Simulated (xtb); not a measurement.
xtb input (GFN2-xTB):

```bash
xtb mol.xyz --gfn 2 --sp --chrg -1 --uhf 1
```
mol.xyz:
```
3

Si     0.37905529     0.37458605     1.09033515
Cl     1.11439094     1.83057975    -0.21844460
Br    -0.69289771    -1.03897316    -0.33003239
```

Output:

```
-----------------------------------------------------------
     |                   =====================                   |
     |                           x T B                           |
     |                   =====================                   |
     |                         S. Grimme                         |
     |          Mulliken Center for Theoretical Chemistry        |
     |                    University of Bonn                     |
      -----------------------------------------------------------

   xtb is free software: you can redistribute it and/or modify it under
   the terms of the GNU Lesser General Public License as published by
   the Free Software Foundation, either version 3 of the License, or
   (at your option) any later version.

   xtb is distributed in the hope that it will be useful,
   but WITHOUT ANY WARRANTY; without even the implied warranty of
   MERCHANTABILITY or FITNESS FOR A PARTICULAR PURPOSE.  See the
   GNU Lesser General Public License for more details.

   Cite this work as:
   * C. Bannwarth, E. Caldeweyher, S. Ehlert, A. Hansen, P. Pracht,
     J. Seibert, S. Spicher, S. Grimme, WIREs Comput. Mol. Sci., 2020, 11,
     e01493. DOI: 10.1002/wcms.1493

   for GFN2-xTB:
   * C. Bannwarth, S. Ehlert and S. Grimme., J. Chem. Theory Comput., 2019,
     15, 1652-1671. DOI: 10.1021/acs.jctc.8b01176
   for GFN1-xTB:
   * S. Grimme, C. Bannwarth, P. Shushkov, J. Chem. Theory Comput., 2017,
     13, 1989-2009. DOI: 10.1021/acs.jctc.7b00118
   for GFN0-xTB:
   * P. Pracht, E. Caldeweyher, S. Ehlert, S. Grimme, ChemRxiv, 2019, preprint.
     DOI: 10.26434/chemrxiv.8326202.v1
   for GFN-FF:
   * S. Spicher and S. Grimme, Angew. Chem. Int. Ed., 2020, 59, 15665-15673.
     DOI: 10.1002/anie.202004239

   for ALPB and GBSA implicit solvation:
   * S. Ehlert, M. Stahn, S. Spicher, S. Grimme, J. Chem. Theory Comput.,
     2021, 17, 4250-4261. DOI: 10.1021/acs.jctc.1c00471

   for ddCOSMO and CPCM-X implicit solvation:
   * M. Stahn, S. Ehlert, S. Grimme, J. Phys. Chem. A,
     2023, XX, XXXX-XXXX. DOI: 10.1021/acs.jpca.3c04382

   for DFT-D4:
   * E. Caldeweyher, C. Bannwarth and S. Grimme, J. Chem. Phys., 2017,
     147, 034112. DOI: 10.1063/1.4993215
   * E. Caldeweyher, S. Ehlert, A. Hansen, H. Neugebauer, S. Spicher,
     C. Bannwarth and S. Grimme, J. Chem. Phys., 2019, 150, 154122.
     DOI: 10.1063/1.5090222
   * E. Caldeweyher, J.-M. Mewes, S. Ehlert and S. Grimme, Phys. Chem. Chem. Phys.
     2020, 22, 8499-8512. DOI: 10.1039/D0CP00502A

   for sTDA-xTB:
   * S. Grimme and C. Bannwarth, J. Chem. Phys., 2016, 145, 054103.
     DOI: 10.1063/1.4959605

   in the mass-spec context:
   * V. Asgeirsson, C. Bauer and S. Grimme, Chem. Sci., 2017, 8, 4879.
[...]
        15                          0.2035278               5.5383
       ...                                ...                  ...
        27                          1.0541516              28.6849
      -------------------------------------------------------------
                  HL-Gap            0.0874335 Eh            2.3792 eV
             Fermi-level           -0.0548842 Eh           -1.4935 eV

 SCC (total)                   0 d,  0 h,  0 min,  0.003 sec
 SCC setup                      ...        0 min,  0.000 sec (  1.958%)
 Dispersion                     ...        0 min,  0.000 sec (  0.938%)
 classical contributions        ...        0 min,  0.000 sec (  0.310%)
 integral evaluation            ...        0 min,  0.001 sec ( 18.058%)
 iterations                     ...        0 min,  0.002 sec ( 55.269%)
 molecular gradient             ...        0 min,  0.001 sec ( 21.717%)
 printout                       ...        0 min,  0.000 sec (  1.563%)

         :::::::::::::::::::::::::::::::::::::::::::::::::::::
         ::                     SUMMARY                     ::
         :::::::::::::::::::::::::::::::::::::::::::::::::::::
         :: total energy             -10.585587834250 Eh    ::
         :: gradient norm              0.056354699493 Eh/a0 ::
         :: HOMO-LUMO gap              2.379186770948 eV    ::
         ::.................................................::
         :: SCC energy               -10.594257153587 Eh    ::
         :: -> isotropic ES            0.139477893117 Eh    ::
         :: -> anisotropic ES         -0.022163099945 Eh    ::
         :: -> anisotropic XC         -0.016180103896 Eh    ::
         :: -> dispersion             -0.002711360414 Eh    ::
         :: repulsion energy           0.008669319337 Eh    ::
         :: add. restraining           0.000000000000 Eh    ::
         :: total charge              -1.000000000000 e     ::
         :::::::::::::::::::::::::::::::::::::::::::::::::::::

           -------------------------------------------------
          |                Property Printout                |
           -------------------------------------------------

    * Orbital Energies and Occupations

         #    Occupation            Energy/Eh            Energy/eV
      -------------------------------------------------------------
         1        2.0000           -0.8732122             -23.7613
         2        2.0000           -0.6344461             -17.2642
         3        2.0000           -0.3821668             -10.3993
         4        2.0000           -0.2487367              -6.7685
         5        2.0000           -0.2482775              -6.7560
         6        2.0000           -0.2366759              -6.4403
         7        2.0000           -0.2056910              -5.5971
         8        2.0000           -0.2022965              -5.5048
         9        2.0000           -0.1500431              -4.0829
Note: The following floating-point exceptions are signalling: IEEE_UNDERFLOW_FLAG IEEE_DENORMAL
normal termination of xtb
        10        1.0000           -0.0523091              -1.4234 (HOMO)
        11                          0.0351244               0.9558 (LUMO)
        12                          0.0439766               1.1967
        13                          0.1637475               4.4558
        14                          0.1924253               5.2362
        15                          0.2035278               5.5383
        16                          0.2283250               6.2130
        17                          0.2308451               6.2816
        18                          0.2311451               6.2898
        19                          0.2342408               6.3740
        20                          0.2424256               6.5967
        21                          0.2593904               7.0584
       ...                                ...                  ...
        27                          1.0541516              28.6849
      -------------------------------------------------------------
                  HL-Gap            0.0874335 Eh            2.3792 eV
             Fermi-level           -0.0548842 Eh           -1.4935 eV

     #   Z          covCN         q      C6AA      α(0)
     1  14 Si       1.625     0.189   196.077    29.786
     2  17 Cl       0.819    -0.622   120.202    16.772
     3  35 Br       0.843    -0.566   201.183    22.869

 Mol. C6AA /au·bohr⁶  :       1503.242400
 Mol. C8AA /au·bohr⁸  :      89433.026332
 Mol. α(0) /au        :         69.427115

Wiberg/Mayer (AO) data.
largest (>0.10) Wiberg bond orders for each atom

 ---------------------------------------------------------------------------
     #   Z sym  total        # sym  WBO       # sym  WBO       # sym  WBO
 ---------------------------------------------------------------------------
     1  14 Si   1.642 --     3 Br   0.961     2 Cl   0.681
     2  17 Cl   0.701 --     1 Si   0.681
     3  35 Br   0.981 --     1 Si   0.961
 ---------------------------------------------------------------------------

Topologies differ in total number of bonds
Writing topology from bond orders to xtbtopo.mol

molecular dipole:
                 x           y           z       tot (Debye)
 q only:       -0.434      -0.907       0.999
   full:        0.207       0.317       0.068       0.977
molecular quadrupole (traceless):
                xx          xy          yy          xz          yz          zz
 q only:        0.896      -8.841      -7.957       0.536       0.706       7.060
  q+dip:        3.150     -10.241      -6.053      -2.343      -2.269       2.904
   full:        2.554      -8.627      -4.982      -2.427      -2.643       2.428

           -------------------------------------------------
          | TOTAL ENERGY              -10.585587834250 Eh   |
          | GRADIENT NORM               0.056354699493 Eh/α |
          | HOMO-LUMO GAP               2.379186770948 eV   |
           -------------------------------------------------

------------------------------------------------------------------------
------------------------------------------------------------------------
 total:
 SCF:
```
